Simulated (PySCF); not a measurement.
Atoms are numbered as in `[CH3:1][Si:2]([CH3:3])([CH3:4])[CH2:5][PH-:6]` (H(Xn): hydrogen on atom n).

Geometry: PBE0-D3(BJ)/def2-SVP; GIAO absolute shieldings from PySCF 2.14, gas phase, non-relativistic, averaged over equivalent atoms.

At PBE0/pcSseg-1 (176 basis functions, 26 s wall time on 1 thread of an Arm Neoverse V1, shared host):
```tsv
atoms	σ (ppm)
C5	179.6
C1/C3/C4	184.8
Si2	371.1
P6	495.3
H(P6)	30.77
H(C5)	31.11
H(C1)/H(C3)/H(C4)	31.35
```

**Question.** What do these become at CAM-B3LYP/pcSseg-1?

**Answer.** 
```json
{"atoms": "C5", "σ at CAM-B3LYP/pcSseg-1": "178.5", "change": "-1.1"}
{"atoms": "C1/C3/C4", "σ at CAM-B3LYP/pcSseg-1": "182.9", "change": "-1.9"}
{"atoms": "Si2", "σ at CAM-B3LYP/pcSseg-1": "358.9", "change": "-12.2"}
{"atoms": "P6", "σ at CAM-B3LYP/pcSseg-1": "468.5", "change": "-26.8"}
{"atoms": "H(P6)", "σ at CAM-B3LYP/pcSseg-1": "31.06", "change": "+0.29"}
{"atoms": "H(C5)", "σ at CAM-B3LYP/pcSseg-1": "31.37", "change": "+0.26"}
{"atoms": "H(C1)/H(C3)/H(C4)", "σ at CAM-B3LYP/pcSseg-1": "31.43", "change": "+0.08"}
```

The largest change is at P6 (phosphorus bonded to C, H). Cost: 176 basis functions, 31 s wall time on 1 thread of an Arm Neoverse V1, shared host.
